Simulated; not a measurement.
The titanium ion Ti3+, 19 electrons, occupied as [Ne] 3s1.5 3p6 3d1 4d0.5 (fractional occupations, a model configuration). Method: scalar-relativistic Kohn-Sham, XLYP, spin-polarised, spherical densities, finite nucleus; open shells are filled with parallel spins first; Fermi nuclear charge, rms radius 3.5921 fm; computed with a radial shooting solver on a logarithmic mesh with Libxc functionals.

Normalised radial functions P(r) = r R(r), r in bohr:

r         3p down  3d down    4s up
0.003006   0.0012   0.0000   0.0270
0.003946   0.0020   0.0000   0.0346
0.005179   0.0033   0.0000   0.0440
0.006798   0.0056   0.0000   0.0555
0.008923   0.0093   0.0001   0.0690
0.01171    0.0154   0.0001   0.0846
0.01537    0.0252   0.0003   0.1013
0.02002    0.0404   0.0005   0.1171
0.02628    0.0647   0.0012   0.1303
0.03449    0.1015   0.0024   0.1359
0.04527    0.1549   0.0051   0.1277
0.05942    0.2283   0.0105   0.0987
0.07799    0.3211   0.0211   0.0431
0.1024     0.4241   0.0408  -0.0387
0.1344     0.5138   0.0761  -0.1346
0.1764     0.5490   0.1354  -0.2153
0.2315     0.4759   0.2276  -0.2368
0.3039     0.2501   0.3579  -0.1583
0.3989    -0.1257   0.5209   0.0245
0.5236    -0.5699   0.6930   0.2483
0.6872    -0.9312   0.8330   0.3860
0.902     -1.0582   0.8897   0.3094
1.184     -0.9067   0.8282  -0.0040
1.542     -0.5996   0.6672  -0.4032
2.024     -0.2909   0.4491  -0.6902
2.656     -0.0988   0.2421  -0.6938
3.486     -0.0204   0.0917  -0.4612
4.576     -0.0022   0.0224  -0.1945
6.007     -0.0001   0.0031  -0.0473
7.884     0.0000   0.0002  -0.0058
10.35     0.0000   0.0000  -0.0003

3p down: eigenvalue -75.213 eV, 1 radial node at r = 0.368 bohr, <r> = 1.05 bohr, 90 % of the charge inside 1.60 bohr. 3d down (empty): eigenvalue -38.771 eV, 0 radial nodes, <r> = 1.22 bohr, 90 % of the charge inside 2.02 bohr. 4s up (empty): eigenvalue -29.396 eV, 3 radial nodes at r = 0.0909, 0.387, 1.18 bohr, <r> = 2.55 bohr, 90 % of the charge inside 3.67 bohr.

The calculation behind this needed 0.2 s of wall time on one thread (processor not recorded).
